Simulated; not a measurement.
Reactions of `C[S][Ga]([CH3])[F]`.

Gas-phase electronic energies from the program, PBE0-D4/def2-TZVP geometries. CBS: MP2 limit from def2 TZ/QZ plus the TZ coupled-cluster correction, frozen cores. This one scheme is used for every species, atoms too. For atomizations the MP2-based limit and the directly extrapolated one differ by several kJ/mol either way, and by 10 to 25 for some Ge, Se and Sn compounds, so smaller differences from it don't rank the levels. No spin–orbit coupling; open shells (•) take unrestricted orbitals. Spin–orbit coupling would lower the free atoms: a little for C, F, S; clearly for Ga. def2 core potentials past Kr. For Ga, I, W outer-core shells are correlated without core-valence functions, so the limit isn't a true one: a few kJ/mol of doubt a bond, and 10 to 20 or more in all where bonds break to atoms. Scalar relativity is left out up to krypton. Each species was taken in one conformer, which may not be the lowest.

```
                                                                                         reaction  CCSD/CBS(def2) (kJ/mol)
                                          `C[S][Ga]([CH3])[F]` + HI → `[CH3][Ga]([F])[I]` + CH₃SH                      -50
                                            `C[S][Ga]([CH3])[F]` + H–F → `C[S][Ga]([F])[F]` + CH₄                      -80
                                     `C[S][Ga]([CH3])[F]` + `CCO` → `CC[O][Ga]([CH3])[F]` + CH₃SH                       20
                                                     `C[S][Ga]([CH3])[F]` → `C[CH2][Ga]([F])[SH]`                      -10
                                               `C[S][Ga]([CH3])[F]` → 2 C• + F• + Ga• + 6 H• + S•                     3870
`C[S][Ga]([CH3])[F]` + `[O]=[W](=[O])([F])[Cl]` → `C[S][Ga]([F])[F]` + `[CH3][W](=[O])(=[O])[Cl]`                       38
                         `C[S][Ga]([CH3])[F]` + `C=C1C=C1O` → `C=C1C=C1OC` + `[CH3][Ga]([F])[SH]`                       22
                                                     `C[S][Ga]([CH3])[F]` → F• + `C[S][Ga][CH3]`•                      561
                               `C[S][Ga]([CH3])[F]` + `CC(N)O` → `CNC(C)O` + `[CH3][Ga]([F])[SH]`                       13
                                              `C[S][Ga]([CH3])[F]` + H₂ → `[CH3][GaH][F]` + CH₃SH                       67
```

Give the CCSD(T)/CBS values in the same order. (Best estimate.)

Computed: -48, -78, 21, -9, 3927, 40, 23, 571, 14, 73 kJ/mol.

Largest T1 diagnostic: 0.023, for `[CH3][W](=[O])(=[O])[Cl]`.

Wall times of runs on species here (2 to 14 atoms): PBE0-D4/def2-TZVP relaxation (20 runs), 0.15 to 90 s each on 2 to 4 threads, plus one NVIDIA H100 GPU for 2 of the runs; PBE0-D4/def2-TZVP vibrational analysis (17 runs), 0.15 s to 3.8 min each on 2 to 4 threads, plus one NVIDIA H100 GPU for one of the runs. They ran on various AMD EPYC, Arm Neoverse and Intel Xeon processors (where recorded). Some hosts and some GPUs were shared, and the program was a development build.
